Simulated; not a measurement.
**Nudged elastic band run: FH$_{5}$Sn**

input.yaml

```yaml
crystal:
  periodic: [false, false, false]
  atoms:
    - { symbol: Sn, position_ang: [-0.721049, -0.459545, -0.394855] }
    - { symbol: H, position_ang: [0.988145, -0.489396, -0.092022] }
    - { symbol: H, position_ang: [-1.066813, -1.813692, -1.385838] }
    - { symbol: H, position_ang: [-1.528989, -0.576207, 1.108486] }
    - { symbol: H, position_ang: [-1.09742, 1.002651, -1.19835] }
    - { symbol: H, position_ang: [1.621118, 0.774985, 0.736685] }
    - { symbol: F, position_ang: [1.805008, 1.561002, 1.225894] }
basis:
  gaussian: { orbitals: def2-TZVP }
hamiltonian:
  xc: pbe
  dispersion: d4
neb:
  order_check: false
  images: 5
  f_tol: 0.05
  max_iterations: 60
  final_atoms:
    - { symbol: Sn, position_ang: [-0.96901043, 0.19385064, -0.4286657] }
    - { symbol: H, position_ang: [2.24805684, -1.04132123, 1.12797414] }
    - { symbol: H, position_ang: [-0.34601852, -1.02470514, -1.46112455] }
    - { symbol: H, position_ang: [-1.42426011, -0.37362835, 1.12358963] }
    - { symbol: H, position_ang: [-2.1392617, 1.20394287, -1.17163769] }
    - { symbol: H, position_ang: [2.08324633, -0.33986311, 0.90500933] }
    - { symbol: F, position_ang: [0.54724757, 1.38152232, -0.09514516] }
  initial_path:
    images:
      - { positions_ang: [[-0.721049, -0.459545, -0.394855], [0.988145, -0.489396, -0.092022], [-1.066813, -1.813692, -1.385838], [-1.528989, -0.576207, 1.108486], [-1.09742, 1.002651, -1.19835], [1.621118, 0.774985, 0.736685], [1.805008, 1.561002, 1.225894]] }
      - { positions_ang: [[-0.69372298, -0.3556725, -0.35254235], [1.14539438, -0.56437593, 0.03475574], [-0.94599841, -1.70719187, -1.37621717], [-1.46449793, -0.5239548, 1.1564667], [-1.12529312, 1.07819251, -1.16539419], [1.56975936, 0.59442844, 0.67277697], [1.51435869, 1.47837215, 1.0301543]] }
      - { positions_ang: [[-0.66639696, -0.25180001, -0.3102297], [1.30264377, -0.63935586, 0.16153348], [-0.82518382, -1.60069174, -1.36659634], [-1.40000685, -0.4717026, 1.2044474], [-1.15316625, 1.15373402, -1.13243838], [1.51840072, 0.41387188, 0.60886894], [1.22370939, 1.3957423, 0.8344146]] }
      - { positions_ang: [[-0.63907094, -0.14792751, -0.26791706], [1.45989315, -0.71433578, 0.28831122], [-0.70436923, -1.49419161, -1.35697551], [-1.33551578, -0.41945039, 1.2524281], [-1.18103937, 1.22927553, -1.09948257], [1.46704208, 0.23331532, 0.54496091], [0.93306008, 1.31311245, 0.6386749]] }
      - { positions_ang: [[-0.74905077, -0.03400146, -0.32149994], [1.72261438, -0.82333093, 0.56819886], [-0.58491899, -1.33769612, -1.39169186], [-1.36509722, -0.40417638, 1.20948195], [-1.50044681, 1.22083131, -1.12353428], [1.6724435, 0.04225584, 0.66497705], [0.80445591, 1.33591574, 0.39406821]] }
      - { positions_ang: [[-0.8590306, 0.07992459, -0.37508282], [1.98533561, -0.93232608, 0.8480865], [-0.46546875, -1.18120063, -1.4264082], [-1.39467867, -0.38890236, 1.16653579], [-1.81985425, 1.21238709, -1.14758598], [1.87784492, -0.14880364, 0.78499319], [0.67585174, 1.35871903, 0.14946153]] }
      - { positions_ang: [[-0.96901043, 0.19385064, -0.4286657], [2.24805684, -1.04132123, 1.12797414], [-0.34601852, -1.02470514, -1.46112455], [-1.42426011, -0.37362835, 1.12358963], [-2.1392617, 1.20394287, -1.17163769], [2.08324633, -0.33986311, 0.90500933], [0.54724757, 1.38152232, -0.09514516]] }
```

Launched with:

```bash
$ dft run input.yaml --threads 2 --pin off --max-ram 3072MiB --backend cpu --events-out ev --progress --plain --runs-dir out
```

Output, in part (warnings, iteration lines, the closing report on the highest movable image, with atoms numbered from 0):

```
NEB end point (image 0): max|allowed force component| = 1.233e-2 eV/Å (the criterion of neb.relax_end_points is 1.000e-2)
NEB end point (image 6): max|allowed force component| = 1.904e-2 eV/Å (the criterion of neb.relax_end_points is 1.000e-2)
NEB iter   1: max|band force component| = 1.681e0 eV/Å  barrier→ = 1.1381 eV  barrier← = 1.4681 eV  Δτ_max = 0.2000 Å  (176 SCF iters)
NEB iter   2: max|band force component| = 2.157e0 eV/Å  barrier→ = 1.0697 eV  barrier← = 1.3997 eV  Δτ_max = 0.1005 Å  (156 SCF iters)
NEB iter   3: max|band force component| = 1.075e0 eV/Å  barrier→ = 0.9539 eV  barrier← = 1.2839 eV  Δτ_max = 0.1758 Å  (139 SCF iters)
NEB iter   4: max|band force component| = 6.064e-1 eV/Å  barrier→ = 0.8675 eV  barrier← = 1.1975 eV  Δτ_max = 0.1801 Å  (139 SCF iters)
NEB iter   5: max|band force component| = 1.221e0 eV/Å  barrier→ = 0.8649 eV  barrier← = 1.1949 eV  Δτ_max = 0.0723 Å  (146 SCF iters)
NEB iter   6: max|band force component| = 9.269e-1 eV/Å  barrier→ = 0.7738 eV  barrier← = 1.1038 eV  CI = image 3  Δτ_max = 0.1010 Å  (140 SCF iters)
NEB iter   7: max|band force component| = 7.933e-1 eV/Å  barrier→ = 0.8977 eV  barrier← = 1.2277 eV  CI = image 3  Δτ_max = 0.1603 Å  (137 SCF iters)
NEB iter   8: max|band force component| = 1.021e0 eV/Å  barrier→ = 1.0445 eV  barrier← = 1.3745 eV  CI = image 3  Δτ_max = 0.0771 Å  (141 SCF iters)
NEB iter   9: max|band force component| = 1.453e-1 eV/Å  barrier→ = 1.0050 eV  barrier← = 1.3350 eV  CI = image 3  Δτ_max = 0.1589 Å  (141 SCF iters)
NEB iter  10: max|band force component| = 2.432e0 eV/Å  barrier→ = 1.0034 eV  barrier← = 1.3334 eV  CI = image 3  Δτ_max = 0.0777 Å  (134 SCF iters)
NEB iter  11: max|band force component| = 3.134e-1 eV/Å  barrier→ = 1.0027 eV  barrier← = 1.3327 eV  CI = image 3  Δτ_max = 0.1527 Å  (125 SCF iters)
NEB iter  12: max|band force component| = 2.808e-1 eV/Å  barrier→ = 1.0027 eV  barrier← = 1.3326 eV  CI = image 3  Δτ_max = 0.1313 Å  (128 SCF iters)
NEB iter  13: max|band force component| = 1.613e-1 eV/Å  barrier→ = 1.0026 eV  barrier← = 1.3326 eV  CI = image 3  Δτ_max = 0.1135 Å  (116 SCF iters)
NEB iter  14: max|band force component| = 2.097e-1 eV/Å  barrier→ = 1.0026 eV  barrier← = 1.3326 eV  CI = image 3  Δτ_max = 0.0587 Å  (116 SCF iters)
NEB iter  15: max|band force component| = 9.328e-2 eV/Å  barrier→ = 1.0025 eV  barrier← = 1.3325 eV  CI = image 3  Δτ_max = 0.0927 Å  (120 SCF iters)
NEB iter  16: max|band force component| = 3.504e-2 eV/Å  barrier→ = 1.0025 eV  barrier← = 1.3325 eV  CI = image 3  Δτ_max = 0.0000 Å  (259 SCF iters)
Total energy: -8626.27506624 eV, -317.0097615850 hartree
Atom 0 at    -0.579146    -0.123586    -0.209536 Å, force     0.000572     0.003515    -0.003320 eV/Å
Atom 1 at     1.251139    -0.763652     0.380057 Å, force    -0.000683    -0.004467    -0.004393 eV/Å
Atom 2 at    -0.517707    -1.423775    -1.341058 Å, force    -0.001902    -0.000024     0.001844 eV/Å
Atom 3 at    -1.359491    -0.515969     1.260870 Å, force     0.000910     0.001229    -0.000352 eV/Å
Atom 4 at    -1.214162     1.263452    -0.993469 Å, force     0.003450    -0.005822     0.001849 eV/Å
Atom 5 at     1.395844     0.210816     0.487656 Å, force     0.001320    -0.003010     0.002228 eV/Å
Atom 6 at     1.023524     1.352513     0.415478 Å, force    -0.003667     0.008579     0.002145 eV/Å
Dipole moment:    -0.303403    -0.310048    -0.107909 e Å
```

The run converged. A vibrational analysis at the climbing image gives one clearly imaginary mode, 935i cm⁻¹: a first-order saddle point. The orbitals stay closed-shell, which can raise the energy where a bond breaks towards radicals; this wasn't checked here.

Final band (atoms are numbered from 1 in the order of the input):

| image | path coordinate (Å) | energy (eV) | Sn1–H2 (Å) | H6–F7 (Å) | Sn1–F7 (Å) |
| --- | --- | --- | --- | --- | --- |
| 0 | 0.00 | 0.00 | 1.74 | 0.94 | 3.62 |
| 1 | 0.71 | 0.01 | 1.74 | 0.95 | 3.44 |
| 2 | 1.43 | 0.30 | 1.78 | 0.97 | 2.80 |
| 3 | 2.14 | 1.00 | 2.03 | 1.20 | 2.27 |
| 4 | 2.91 | 0.09 | 2.52 | 1.77 | 2.00 |
| 5 | 3.68 | -0.29 | 3.13 | 2.21 | 1.96 |
| 6 | 4.45 | -0.33 | 3.78 | 2.51 | 1.95 |

Time of the run: 2 min on 2 threads of Intel(R) Xeon(R) Platinum 8259CL CPU @ 2.50GHz (Skylake/Cascade Lake), on a shared host, peak memory 0.18 GiB.
